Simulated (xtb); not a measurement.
CH$_{3}$Te, charge +1, singlet, from a rough starting geometry (a state made from the parent by changing its charge); GFN2-xTB (xtb).

The xtb input:
```
$ xtb mol.xyz --gfn 2 --chrg 1 --opt vtight --json

# file mol.xyz
5

C     -0.19358390    -0.07314406    -0.01029342
Te     1.90713545     0.07417065    -0.01971104
H     -0.61509521    -0.78781259    -0.74647691
H     -0.58701959    -0.17608403     1.03997850
H     -0.52715564     0.91819863    -0.34382441
```

Question: Write the output that xtb gives for this input, abridged.

Answer: 
```
   ID    Z sym.   atoms
    1    6 C      1
    2   52 Te     2
    3    1 H      3-5

           -------------------------------------------------
          |                Calculation Setup                |
           -------------------------------------------------

           -------------------------------------------------
          |                 G F N 2 - x T B                 |
           -------------------------------------------------

          ...................................................
          :                      SETUP                      :
          :.................................................:
          :  # basis functions                  17          :
          :  # atomic orbitals                  16          :
          :  # shells                            8          :
          :  # electrons                        12          :
          :  max. iterations                   250          :
          :  Hamiltonian                  GFN2-xTB          :
          :  restarted?                      false          :
          :  GBSA solvation                  false          :
          :  PC potential                    false          :
          :  electronic temp.          300.0000000     K    :
          :  accuracy                    1.0000000          :
          :  -> integral cutoff          0.2500000E+02      :
          :  -> integral neglect         0.1000000E-07      :
          :  -> SCF convergence          0.1000000E-05 Eh   :
          :  -> wf. convergence          0.1000000E-03 e    :
          :  Broyden damping             0.4000000          :
          :  net charge                          1          :
          :  unpaired electrons                  0          :
          ...................................................

 iter      E             dE          RMSdq      gap      omega  full diag
   1     -6.0924055 -0.609241E+01  0.211E+01    0.15       0.0  T
   2     -5.8763871  0.216018E+00  0.188E+01    0.15       1.0  T
   3     -6.1870651 -0.310678E+00  0.158E+01    0.23       1.0  T
   4     -5.2410766  0.945988E+00  0.207E+01    0.24       1.0  T
   5     -6.2045370 -0.963460E+00  0.417E+00    0.42       1.0  T
   6     -6.2286427 -0.241057E-01  0.374E+00    0.43       1.0  T
   7     -6.2325330 -0.389031E-02  0.351E+00    0.43       1.0  T
   8     -6.2403964 -0.786339E-02  0.241E+00    0.44       1.0  T
   9     -6.2432043 -0.280791E-02  0.192E+00    0.45       1.0  T
[...]
         :: total energy              -6.196700918007 Eh    ::
 * total energy  :    -6.1967009 Eh     change       -0.9788046E-09 Eh
 * total energy  :    -6.1970628 Eh     change       -0.3619272E-03 Eh
 * total energy  :    -6.1973458 Eh     change       -0.2829551E-03 Eh
 * total energy  :    -6.1974107 Eh     change       -0.6489234E-04 Eh
 * total energy  :    -6.1974349 Eh     change       -0.2425120E-04 Eh
 * total energy  :    -6.1974359 Eh     change       -0.9081332E-06 Eh
 * total energy  :    -6.1974376 Eh     change       -0.1786140E-05 Eh
 * total energy  :    -6.1974377 Eh     change       -0.7204767E-07 Eh
   *** GEOMETRY OPTIMIZATION CONVERGED AFTER 8 ITERATIONS ***
         :: total energy              -6.197437711142 Eh    ::
[...]
        16                          0.0574750               1.5640
      -------------------------------------------------------------
                  HL-Gap            0.0167942 Eh            0.4570 eV
             Fermi-level           -0.6680361 Eh          -18.1782 eV

     #   Z          covCN         q      C6AA      α(0)
     1   6 C        3.666    -0.088    22.458     6.796
     2  52 Te       0.903     0.361   400.357    37.291
     3   1 H        0.923     0.231     0.954     1.527
     4   1 H        0.923     0.232     0.949     1.524
     5   1 H        0.924     0.263     0.828     1.423

 Mol. C6AA /au·bohr⁶  :        755.696103
 Mol. C8AA /au·bohr⁸  :      55855.271211
 Mol. α(0) /au        :         48.560173

Wiberg/Mayer (AO) data.
largest (>0.10) Wiberg bond orders for each atom

 ---------------------------------------------------------------------------
     #   Z sym  total        # sym  WBO       # sym  WBO       # sym  WBO
 ---------------------------------------------------------------------------
     1   6 C    3.910 --     2 Te   1.396     3 H    0.873     4 H    0.870
                             5 H    0.771
     2  52 Te   1.694 --     1 C    1.396     5 H    0.155
     3   1 H    0.947 --     1 C    0.873
     4   1 H    0.946 --     1 C    0.870
     5   1 H    0.931 --     1 C    0.771     2 Te   0.155
 ---------------------------------------------------------------------------

Topologies differ in total number of bonds
Writing topology from bond orders to xtbtopo.mol

molecular dipole:
                 x           y           z       tot (Debye)
 q only:        0.556       0.093      -0.063
   full:        1.342       0.117      -0.067       3.427
molecular quadrupole (traceless):
                xx          xy          yy          xz          yz          zz
 q only:        4.082       0.263      -2.058      -0.097       0.011      -2.024
  q+dip:        8.778       0.324      -4.471      -0.136       0.064      -4.307
   full:        6.091      -0.318      -0.162       0.097      -2.402      -5.929

optimized geometry written to: xtbopt.xyz

           -------------------------------------------------
          | TOTAL ENERGY               -6.197437711142 Eh   |
          | GRADIENT NORM               0.000164460965 Eh/α |
          | HOMO-LUMO GAP               0.456994085664 eV   |
           -------------------------------------------------

normal termination of xtb
```
